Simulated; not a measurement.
`C[CH2][AlH][SH]` → `[CH3][AlH][CH2]S`  (isomerisation)

Program: an electronic-structure code. Geometries: PBE0-D4/def2-TZVP. ΔE: electronic, gas phase. CCSD(T)/CBS adds triple-zeta CCSD(T) − MP2 to the extrapolated MP2 energy (def2 sets, frozen cores). Functionals use def2-TZVPP. B3LYP here is the variant with VWN-RPA as its local correlation; programs differ in this. Each species was taken in one conformer, which may not be the lowest. Close contacts that the SMILES don't draw, and that count in the energies: S···Al 2.50 Å in `[CH3][AlH][CH2]S`.

```csv
level,ΔE (kJ/mol),difference from CCSD(T)/CBS
B3LYP-D4,102.0,-0.5
PBE-QIDH,102.0,-0.5
r2SCAN,95.8,-6.7
PBE0,99.0,-3.5
HF/def2-SVP,129.2,26.7
CCSD(T)/def2-SVP,115.5,13.0
SCS-MP2/def2-TZVPP,104.2,1.7
CCSD/def2-TZVPP,105.9,3.4
SCS-MP2/def2-QZVPP,104.5,2.0
HF/CBS(def2),119.3,16.8
CCSD(T)/CBS,102.5,0
```

Largest T1 diagnostic among the species: 0.011.

At CCSD(T), def2-SVP lies +13.0 kJ/mol from the extrapolated value and def2-TZVPP −0.0 kJ/mol. Leaving LDA and LC-ωPBE aside and taking each functional with its dispersion term where it has one, the values, not all of them listed here, spread over 14.8 kJ/mol, from revPBE-D4 to BHLYP-D4. From PBE to PBE0 (25 % exact exchange), in def2-TZVPP and without D4, ΔE moves by +4.8 kJ/mol.

CCSD(T)/CBS has its own doubt, a few kJ/mol and more with outer-core shells, so smaller differences from it don't rank the levels.

Wall times of runs on species here (11 atoms): LC-wPBE/def2-TZVPP single point, 4.4 s; CCSD(T)/def2-SVP single point (2 runs), 4.4 to 7.5 s each; MP2/def2-QZVPP single point (2 runs), 34 to 55 s each; CCSD(T)/def2-TZVPP single point (2 runs), 3.9 to 8 min each. They ran on 2 threads of Arm Neoverse V1 (where recorded). Some hosts were shared with other jobs. The program was a development build.
